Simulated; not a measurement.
`C=[CH][Ga]([F])[F]` + H₂S → `[F][Ga]([F])[SH]` + ethylene at 700 K and 1 bar (ligand exchange at a Ga–C bond).

Isolated molecules relaxed with PBE0-D4/def2-TZVP; ΔE leaves out vibrations. CBS: MP2 limit from def2 TZ/QZ plus the TZ coupled-cluster correction, frozen cores. This one scheme is used for every species. For Ga outer-core shells are correlated without core-valence functions, which leaves a few kJ/mol of doubt a bond. Scalar relativity is left out up to krypton. One conformer a species, not always the lowest.

```
             species  CCSD(T)/CBS energy (Eh)  H − E (kJ/mol)  S (J/(mol·K))
`C=[CH][Ga]([F])[F]`              -2201.50275           188.8          444.7
                 H₂S               -398.97279            64.8          236.9
  `[F][Ga]([F])[SH]`              -2522.02273            89.9          404.2
               `C=C`                -78.48111           168.9          268.4
```

H − E and S are ideal-gas, rigid-rotor, harmonic terms from PBE0-D4/def2-TZVP, for one conformer and one mirror image of each species. 1 Eh = 2625.50 kJ/mol, R = 8.31446 J/(mol·K).

Problem. By hand: ΔE, ΔH, ΔS and ΔG.

Solution. ΔE = (-2522.02273) + (-78.48111) − (-2201.50275) − (-398.97279) = -0.02830 Eh = -74.3 kJ/mol. Δ(H − E) = 89.9 + 168.9 − 188.8 − 64.8 = 5.2, so ΔH = -69.1 kJ/mol. ΔS = 404.2 + 268.4 − 444.7 − 236.9 = -9.0 J/(mol·K). ΔG = -69.1 − 700 × (-9.0)/1000 = -62.8 kJ/mol.

Problem. By hand: the equilibrium constant, and the temperature at which ΔG would vanish if ΔH and ΔS stayed fixed.

Solution. log₁₀ K = −ΔG/(RT ln 10) = 4.7. ΔG = 0 at ΔH/ΔS = 7678 K, far beyond where these terms or the molecules hold.

The number of gas molecules stays the same, so ΔS is small and ΔH decides. A doubt of 5 kJ/mol in ΔE shifts log₁₀ K by 0.4 here. Other conformers and mirror images would add mixing entropy, several J/(mol·K) or more a flexible species. These are equilibria of isolated gas molecules and say nothing of rates. Largest T1 diagnostic: 0.014 (customary marks: 0.02 for closed shells, 0.045 for open ones).

Wall-clock times of runs on species here (3 to 8 atoms): PBE0-D4/def2-TZVP relaxation (4 runs), 0.6 to 18 s each; PBE0-D4/def2-TZVP vibrational analysis (4 runs), 2.9 to 58 s each. They ran on 2 to 4 threads of AMD EPYC 7R13 or Intel Xeon 6975P-C (where recorded). Some hosts were shared with other jobs. The program was a development build.
